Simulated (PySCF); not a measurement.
Members of one series of related molecules.

All values: PBE0/pcSseg-1 (PySCF) at GFN2-xTB geometries, gas phase, one conformer each.

(1) Rank by HOMO energy, highest first.
A. `N[SiH](N)N[SiH2]O`
B. `CN[Si@@H](O)N[SiH](N)N`
C. `CC(=O)O[Si@H](O)N[SiH](N)N`

Answers

(1) B (-6.76 eV), A (-7.10 eV), C (-7.49 eV).

All values together:

```tsv
SMILES	change	formula	μ (D)	HOMO (eV)	LUMO (eV)	lowest IAO charge (e)	highest IAO charge (e)	lowest Hirshfeld charge (e)	highest Hirshfeld charge (e)
N[SiH](N)N[SiH2]O	parent	H9N3OSi2	1.97	-7.10	0.67	-0.989 (N)	+1.235 (Si)	-0.348 (N)	+0.427 (Si)
CN[Si@@H](O)N[SiH](N)N	H on Si replaced by NHCH3	CH12N4OSi2	3.08	-6.76	1.15	-0.987 (N)	+1.322 (Si)	-0.346 (N)	+0.448 (Si)
C=CC[Si@H](O)N[SiH](N)N	H on Si replaced by allyl	C3H13N3OSi2	3.29	-6.77	0.52	-0.969 (N)	+1.262 (Si)	-0.338 (N)	+0.444 (Si)
C[Si@H](O)N[SiH](N)N	H on Si replaced by CH3	CH11N3OSi2	1.88	-7.06	1.11	-0.981 (N)	+1.250 (Si)	-0.345 (N)	+0.439 (Si)
CC(=O)O[Si@H](O)N[SiH](N)N	H on Si replaced by OCOCH3	C2H11N3O3Si2	2.50	-7.49	-0.05	-0.982 (N)	+1.404 (Si)	-0.339 (N)	+0.472 (Si)
```

Conformers: `[NH2:1][SiH:2]([NH2:3])[NH:4][SiH2:5][OH:6]` with H–N1–Si2–N3 49° and 179°, N1–Si2–N3–H 168° and 36°, N1–Si2–N4–Si5 -162°, Si2–N4–Si5–O6 -23°, N4–Si5–O6–H -45°; `[CH3:1][NH:2][Si@@H:3]([OH:4])[NH:5][SiH:6]([NH2:7])[NH2:8]` with C1–N2–Si3–O4 176°, N2–Si3–O4–H -52°, N2–Si3–N5–Si6 -152°, Si3–N5–Si6–N7 177°, N5–Si6–N7–H -49° and 179°; `[CH2:1]=[CH:2][CH2:3][Si@H:4]([OH:5])[NH:6][SiH:7]([NH2:8])[NH2:9]` with C1–C2–C3–Si4 -105°, C2–C3–Si4–O5 -68°, C3–Si4–O5–H -147°, C3–Si4–N6–Si7 145°, Si4–N6–Si7–N8 9°; `[CH3:1][Si@H:2]([OH:3])[NH:4][SiH:5]([NH2:6])[NH2:7]` with C1–Si2–O3–H -61°, C1–Si2–N4–Si5 -38°, Si2–N4–Si5–N6 -172°, N4–Si5–N6–H -171° and 59°, N4–Si5–N7–H 74° and -60°; `[CH3:1][C:2](=[O:3])[O:4][Si@H:5]([OH:6])[NH:7][SiH:8]([NH2:9])[NH2:10]` with C1–C2–O4–Si5 179°, C2–O4–Si5–O6 -39°, O4–Si5–O6–H 39°, O4–Si5–N7–Si8 166°, Si5–N7–Si8–N9 12°.

Question: Give the shifts from the parent, `N[SiH](N)N[SiH2]O`.

Answer: 
| SMILES | change in μ (D) | change in HOMO (eV) | change in LUMO (eV) |
| --- | --- | --- | --- |
| CN[Si@@H](O)N[SiH](N)N | +1.11 | +0.34 | +0.48 |
| C=CC[Si@H](O)N[SiH](N)N | +1.32 | +0.33 | -0.15 |
| C[Si@H](O)N[SiH](N)N | -0.09 | +0.04 | +0.44 |
| CC(=O)O[Si@H](O)N[SiH](N)N | +0.53 | -0.39 | -0.72 |

Timing: 5 timed runs behind this (PBE0/pcSseg-1 NMR shielding; inputs of 15 to 22 atoms) needed 27 to 78 s of wall time each (median 55 s), on one thread of Arm Neoverse V1. The hosts were shared with other jobs.
